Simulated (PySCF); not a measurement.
Several species in one continuum solvent.

Computed with PySCF at wB97X-D/def2-SVPD, non-relativistic, each on one gas-phase PBE0-D3(BJ)/def2-SVP geometry that isn't relaxed in the solvent. The solvent is an IEF-PCM continuum (van der Waals radii × 1.2). The model holds no explicit solvent molecules, cavitation or dispersion.

**Question.** Order them by E(solvent) − E(gas) in chloroform (ε = 4.711), most negative first (kJ/mol).
A. `[CH3:1][C@@H:2]1[O:3][CH2:4][CH2:5][C:6](=[O:7])[C@H:8]1[F:9]` with C1–C2–O3–C4 174°, C2–O3–C4–C5 63°, O3–C4–C5–C6 -54°, C4–C5–C6–O7 -128°
B. `[CH2:1]=[CH:2][C@@:3]1([F:4])[CH2:5][O:6][CH2:7][CH2:8][O:9]1` with C1–C2–C3–F4 134°, C2–C3–C5–O6 175°, C3–C5–O6–C7 -56°, C5–O6–C7–C8 59°, O6–C7–C8–O9 -57°
C. `[CH3:1][C@@H:2]1[O:3][CH2:4][CH2:5][C:6](=[O:7])[C@@H:8]1[F:9]` with C1–C2–O3–C4 177°, C2–O3–C4–C5 62°, O3–C4–C5–C6 -56°, C4–C5–C6–O7 -119°
D. `[CH3:1][CH2:2][O:3][C:4]1=[C:5]([F:6])[CH2:7][O:8][CH2:9]1` with C1–C2–O3–C4 178°, C2–O3–C4–C5 0°
E. `[F:1][C@@:2]1([CH:3]2[CH2:4][CH2:5]2)[CH2:6][O:7][CH2:8][O:9]1` with F1–C2–C3–C4 37°, C2–C3–C4–C5 -110°, F1–C2–C6–O7 109°, C2–C6–O7–C8 -16°, C6–O7–C8–O9 33°
F. `[CH2:1]=[C:2]([O:3][C@H:4]([CH3:5])[F:6])[C:7]([CH3:8])=[O:9]` with C1–C2–O3–C4 -15°, C2–O3–C4–C5 -169°, C1–C2–C7–C8 -179°

**Answer.** A (-26.8), C (-22.8), F (-20.8), B (-18.8), E (-16.0), D (-13.0).

```json
{"SMILES": "C[C@@H]1OCCC(=O)[C@H]1F", "charge": "0", "ΔE (kJ/mol)": "-26.8", "polarisation term (kJ/mol)": "-30.5", "HOMO shift (eV)": "-0.07", "dipole gas (D)": "3.35", "dipole solvent (D)": "4.04", "atoms": "18", "lowest singlet, gas (eV)": "4.37", "lowest singlet, solvent (eV)": "4.49"}
{"SMILES": "C[C@@H]1OCCC(=O)[C@@H]1F", "charge": "0", "ΔE (kJ/mol)": "-22.8", "polarisation term (kJ/mol)": "-25.4", "HOMO shift (eV)": "-0.04", "dipole gas (D)": "1.98", "dipole solvent (D)": "2.34", "atoms": "18", "lowest singlet, gas (eV)": "4.20", "lowest singlet, solvent (eV)": "4.26"}
{"SMILES": "C=C(O[C@H](C)F)C(C)=O", "charge": "0", "ΔE (kJ/mol)": "-20.8", "polarisation term (kJ/mol)": "-23.4", "HOMO shift (eV)": "0.00", "dipole gas (D)": "3.57", "dipole solvent (D)": "4.32", "atoms": "18", "lowest singlet, gas (eV)": "4.00", "lowest singlet, solvent (eV)": "4.10"}
{"SMILES": "C=C[C@@]1(F)COCCO1", "charge": "0", "ΔE (kJ/mol)": "-18.8", "polarisation term (kJ/mol)": "-20.9", "HOMO shift (eV)": "+0.01", "dipole gas (D)": "2.02", "dipole solvent (D)": "2.47", "atoms": "18", "lowest singlet, gas (eV)": "6.72", "lowest singlet, solvent (eV)": "6.73"}
{"SMILES": "F[C@@]1(C2CC2)COCO1", "charge": "0", "ΔE (kJ/mol)": "-16.0", "polarisation term (kJ/mol)": "-17.3", "HOMO shift (eV)": "+0.02", "dipole gas (D)": "1.16", "dipole solvent (D)": "1.43", "atoms": "18", "lowest singlet, gas (eV)": "7.89", "lowest singlet, solvent (eV)": "7.89"}
{"SMILES": "CCOC1=C(F)COC1", "charge": "0", "ΔE (kJ/mol)": "-13.0", "polarisation term (kJ/mol)": "-13.9", "HOMO shift (eV)": "+0.02", "dipole gas (D)": "1.73", "dipole solvent (D)": "1.99", "atoms": "18", "lowest singlet, gas (eV)": "5.96", "lowest singlet, solvent (eV)": "5.94"}
```

Over the 6 neutral species the correlation coefficient of ΔE with the squared gas-phase dipole is -0.67. The polarisation term is half the interaction of the solute with the induced surface charges. Singlets are vertical TDDFT energies (frozen core, non-equilibrium response), the lowest in each medium.

The pairwise dispersion term of wB97X-D wasn't added to the energies; at a given geometry it leaves orbitals and properties as they are.

Timing: 12 timed runs behind this (TDDFT wB97X-D/def2-SVPD; inputs of 18 atoms) took 67 s to 15 min of wall time each (median 2.6 min), on one thread of various Arm Neoverse and Intel Xeon processors. The hosts were shared with other jobs.
